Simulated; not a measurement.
Basis-set extrapolation for CH$_{8}$O$_{2}$Si$_{2}$ (`C[SiH](O)[SiH2]O`) (PBE0-D4/def2-TZVP geometry, frozen core). Multiplicity 1, RHF reference.

```tsv
	def2-TZVPP	def2-QZVPP
HF	-770.328291	-770.356156
MP2 correlation	-0.906750	-0.976986
CCSD(T) correlation	-0.989819	not run
```

Energies in hartree. Use E(X) = E(∞) + A·exp(−7.88·√X) for Hartree–Fock and E(X) = E(∞) + B·X^(−2.97) for correlation, with X = 3 and 4, and add CCSD(T) minus MP2 of the smaller set to the MP2 limit.

Problem. What is the CCSD(T) energy at the basis-set limit?

Solution. HF limit: -770.356156 + (-0.027865) × 0.13774 = -770.35999. MP2 limit: -0.976986 + (-0.070236) × 0.74074 = -1.02901. Higher-order term: -0.989819 − (-0.906750) = -0.08307. Total: -771.47207 hartree, 404.2 kJ/mol below CCSD(T)/def2-TZVPP.

Wall-clock time of a run on this molecule: PBE0-D4/def2-TZVP relaxation, 13 s. It ran on one NVIDIA H100 GPU, with 2 threads of AMD EPYC 7R13. Shared host and GPU; development build.
